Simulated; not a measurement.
The numbers below are computed, except where a source is named.
Am84+, 11 electrons, occupied as [Ne] 3s1 (the NIST ground configuration). Code: a radial shooting solver on a logarithmic mesh with Libxc functionals. Model: Dirac Kohn-Sham, relativistic LDA (MacDonald-Vosko exchange, VWN5 correlation), spin-unpolarised, spherical densities, finite nucleus; Fermi nuclear charge, rms radius 5.9048 fm.

Normalised radial functions P(r) = r R(r) (large component), r in bohr:

```
   r/bohr * 1s1/2, o 2p1/2 (the largest magnitude, 7.11, reaches the edge; | marks zero, & curves that meet)
0.0006575 |o                *
0.0007295 |o                 *
0.0008095 |o                   *
0.0008982 | o                   *
 0.001005 | o                     *
 0.001115 | o                      *
 0.001237 | o                        *
 0.001373 | o                          *
 0.001535 |  o                           *
 0.001703 |  o                            *
  0.00189 |  o                              *
 0.002097 |   o                               *
 0.002346 |   o                                 *
 0.002603 |   o                                   *
 0.002888 |    o                                     *
 0.003205 |    o                                      *
 0.003585 |     o                                        *
 0.003977 |      o                                        *
 0.004413 |      o                                          *
 0.004897 |       o                                           *
 0.005477 |        o                                           *
 0.006078 |         o                                           *
 0.006744 |          o                                           *
 0.007483 |            o                                         *
  0.00837 |             o                                        *
 0.009287 |               o                                     *
  0.01031 |                o                                   *
  0.01143 |                  o                                *
  0.01279 |                    o                           *
  0.01419 |                      o                       *
  0.01575 |                        o                 *
  0.01747 |                          o            *
  0.01954 |                            o      *
  0.02169 |                             o*
  0.02406 |                          *    o
   0.0267 |                      *         o
  0.02986 |                 *               o
  0.03314 |              *                  o
  0.03677 |          *                      o
   0.0408 |       *                        o
  0.04563 |     *                        o
  0.05063 |   *                        o
  0.05618 |  *                       o
  0.06234 | *                    o
  0.06973 |*                  o
  0.07737 *               o
  0.08585 *            o
  0.09526 *         o
   0.1066 *      o
   0.1182 *    o
   0.1312 *  o
   0.1456 * o
   0.1628 *o
   0.1807 *o
   0.2005 &
   0.2224 &
   0.2488 &
   0.2761 &
   0.3063 &
   0.3399 &
   0.3802 &
   0.4218 &
```

1s1/2: eigenvalue -132950 eV, 0 radial nodes, <r> = 0.0131 bohr, 90 % of the charge inside 0.0243 bohr. 2p1/2: eigenvalue -31191 eV, 0 radial nodes, <r> = 0.0429 bohr, 90 % of the charge inside 0.0728 bohr.

The run behind this needed 0.04 s of wall time on one thread (processor not recorded).
